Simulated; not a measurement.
`BrB1CN1` + H₂O → `OB1CN1` + HBr  (formal hydrolysis of a B–Br bond)

Gas-phase electronic energies from the program, PBE0-D4/def2-TZVP geometries. CCSD(T)/CBS adds triple-zeta CCSD(T) − MP2 to the extrapolated MP2 energy (def2 sets, frozen cores). This one scheme is used for every species. For Br outer-core shells are correlated without core-valence functions, which leaves a few kJ/mol of doubt a bond. Scalar relativity is left out up to krypton. Each species was taken in one conformer, which may not be the lowest.

| species | CCSD(T)/CBS(def2) energy (Eh) |
| --- | --- |
| `BrB1CN1` | -2692.68185 |
| H₂O | -76.37941 |
| `OB1CN1` | -195.15150 |
| HBr | -2573.91920 |

(1) Work out ΔE.

Largest T1 diagnostic among the species: 0.012.

Answers

(1) ΔE = (-195.15150) + (-2573.91920) − (-2692.68185) − (-76.37941) = -0.00944 Eh = -0.26 eV.

At CCSD(T), def2-SVP lies −0.24 eV from the extrapolated value and def2-TZVPP −0.05 eV. The D4 term adds +0.04 eV with B3LYP and +0.02 eV with PBE0; it sums over pairs of atoms, weighted by their polarisabilities, and B3LYP, whose exchange is more repulsive, gets the larger term.

B3LYP here is the variant with VWN-RPA as its local correlation; programs differ in this.

Wall-clock times of runs on species here (2 to 8 atoms): CCSD(T)/def2-SVP single point (4 runs), 0.15 to 4.1 s each; PBE0-D4/def2-TZVP vibrational analysis (4 runs), 0.8 s to 1.7 min each. They ran on 2 threads of various AMD EPYC and Arm Neoverse processors (where recorded). Some hosts were shared with other jobs. The program was a development build.
